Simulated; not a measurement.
Consider the redistribution: `[OH][SnH]([Cl])[Cl]` + `C#C[SiH](Cl)OC` → `C#[C][SnH]([Cl])[Cl]` + `CO[SiH](O)Cl`.

Calculated with an electronic-structure code (gas phase, PBE0-D4/def2-TZVP geometries, no zero-point term in ΔE). CBS: MP2 limit from def2 TZ/QZ plus the TZ coupled-cluster correction, frozen cores. Functionals use def2-TZVPP. B3LYP here is the variant with VWN-RPA as its local correlation; programs differ in this. def2 core potentials past Kr. For Sn outer-core shells are correlated without core-valence functions, which leaves a few kJ/mol of doubt a bond. One conformer a species, not always the lowest.

`[OH][SnH]([Cl])[Cl]`:

```xyz
6

O    -0.427    1.528    0.022
Sn   -0.006   -0.341    0.319
Cl    2.232   -0.665   -0.154
Cl   -1.171   -1.602   -1.227
H    -0.236    1.831   -0.870
H    -0.393   -0.751    1.910
```

`C#C[SiH](Cl)OC`:

```xyz
11

C     0.554   -0.337    2.583
C    -0.124   -0.052    1.628
Si   -1.158    0.346    0.185
Cl   -1.084    2.382   -0.058
O    -0.618   -0.413   -1.142
C     0.700   -0.330   -1.646
H     1.152   -0.584    3.431
H    -2.557   -0.062    0.382
H     0.913    0.677   -2.016
H     1.435   -0.590   -0.876
H     0.787   -1.037   -2.471
```

`C#[C][SnH]([Cl])[Cl]`:

```xyz
7

C    -0.552   -0.431    2.079
C    -0.291   -0.159    0.935
Sn    0.133    0.321   -1.021
Cl    2.292    1.134   -1.101
Cl    0.110   -1.633   -2.251
H    -0.779   -0.674    3.093
H    -0.914    1.442   -1.733
```

`CO[SiH](O)Cl`:

Z-matrix (Å, degrees):
```
C
O 1 1.411
H 1 1.095 2 111.2
H 1 1.094 2 111.2 3 121.5
H 1 1.090 2 107.9 3 -119.1
Si 2 1.623 1 126.5 3 -65.0
Cl 6 2.059 2 108.1 1 -50.2
O 6 1.621 2 109.2 1 -171.5
H 6 1.472 2 113.4 1 69.1
H 8 0.959 6 118.6 2 55.2
```

```
             level  ΔE (kJ/mol)  difference from CCSD(T)/CBS
         r2SCAN-D4        -53.0                          6.7
           PBE0-D4        -55.8                          3.9
           ωB97X-V        -58.1                          1.6
            B2PLYP        -58.2                          1.5
               PBE        -46.9                         12.8
            r2SCAN        -53.3                          6.4
              PBE0        -56.5                          3.2
             B3LYP        -54.8                          4.9
    MP2/def2-TZVPP        -65.1                         -5.4
SCS-MP2/def2-TZVPP        -64.3                         -4.6
CCSD(T)/def2-TZVPP        -65.2                         -5.5
     HF/def2-QZVPP        -71.4                        -11.7
    MP2/def2-QZVPP        -61.6                         -1.9
      HF/CBS(def2)        -71.3                        -11.6
     MP2/CBS(def2)        -59.5                          0.2
    CCSD/CBS(def2)        -62.1                         -2.4
       CCSD(T)/CBS        -59.7                            0
```

Largest T1 diagnostic among the species: 0.012.

From PBE to PBE0 (25 % exact exchange), in def2-TZVPP and without D4, ΔE moves by −9.6 kJ/mol. In def2-TZVPP, CCSD(T) changes the Hartree–Fock value by +6.9 kJ/mol (the triples alone add +2.4 kJ/mol) and MP2 changes it by +7.0 kJ/mol.

CCSD(T)/CBS has its own doubt, a few kJ/mol and more with outer-core shells, so smaller differences from it don't rank the levels.

Wall times of runs on species here (6 to 11 atoms): PBE0-D4/def2-TZVPP single point (4 runs), 2.5 to 14 s each on 2 to 4 threads, plus one NVIDIA H100 GPU for one of the runs; r2SCAN-D4/def2-TZVPP single point (4 runs), 4 to 17 s each on 2 to 4 threads, plus one NVIDIA H100 GPU for one of the runs; CCSD(T)/def2-QZVPP single point, 8.5 s on one NVIDIA H100 GPU, with 2 threads; wB97X-V/def2-TZVPP single point (4 runs), 6.5 to 13 s each on 2 to 4 threads, plus one NVIDIA H100 GPU for one of the runs; PBE0-D4/def2-TZVP relaxation (4 runs), 15 to 54 s each on 2 to 4 threads, plus one NVIDIA H100 GPU for 2 of the runs; PBE0-D4/def2-TZVP vibrational analysis (2 runs), 94 s to 2.8 min each on 4 threads. They ran on AMD EPYC 7R13 or Arm Neoverse V2 (where recorded). Some hosts and some GPUs were shared, and the program was a development build.
